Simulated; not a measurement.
Reading a saddle point

A first-order saddle point of CH$_{7}$NO$_{2}$Si, singlet, PBE0-D4/def2-TZVP, with one imaginary mode of 1203i cm⁻¹:

```
12
angstrom
Si -0.4371 0.2487 -0.1807
N 1.2245 0.2922 0.7029
C -0.5180 -1.4934 0.1074
H 0.9720 -0.8668 0.5320
O -1.3469 1.4256 0.5074
O -0.0894 0.7569 -1.7077
H 2.0246 0.6280 0.1819
H 1.2680 0.6156 1.6623
H -0.8347 -1.7832 1.1133
H -0.9521 -2.1584 -0.6369
H -1.3540 2.2780 0.0670
H 0.0432 0.0569 -2.3489
```

Program: an electronic-structure code. Basis: def2-TZVPP and def2-QZVPP. Cores are frozen in the correlated methods. Extrapolation: Hartree–Fock as exp(−7.88 √X), correlation as X^−2.97.

Question: Which contacts change along the imaginary mode, and what lies on either side? (Judge from chemistry; the calculation decides.)

Answer: By the calculation: The step is CH₇NO₂Si ([CH3][Si]([NH2])([OH])[OH]) → CH₄O₂Si ([CH2][Si]([OH])[OH]) + NH₃ (still joined by a long Si–N bond), with the molecules in contact on both sides. Shortening one way: N2–H4; lengthening the same way: Si1–N2, C3–H4.
| pair | one side (Å) | saddle (Å) | other side (Å) |
| --- | --- | --- | --- |
| N2–H4 | 3.32 | 1.20 | 1.01 |
| Si1–N2 | 1.71 | 1.88 | 1.96 |
| C3–H4 | 1.09 | 1.67 | 3.35 |

Question: Which side is lower, and how far does the saddle lie above each? (To be estimated.)

Answer: Computed: The side with Si1–N2, C3–H4 short is lower by 225.5 kJ/mol; the saddle lies 295.6 kJ/mol above it and 70.1 kJ/mol above the other (CCSD(T) at an estimated basis limit (MP2 extrapolated from triple and quadruple zeta, plus CCSD(T) − MP2 in triple zeta); electronic energies).

T1 diagnostic: at most 0.012.

Labels in which every atom is bracketed show which atoms are joined, not bond orders.

For scale, one of the runs: CCSD(T)/def2-TZVPP, 264 basis functions, launched by `dft run in.yaml --threads 8 --pin off --events-out ev --progress --plain --max-ram 19148MiB`. The run took 2 min on 8 CPU threads of an Arm Neoverse V1 (shared host), with 6.7 GiB of host memory at its peak.
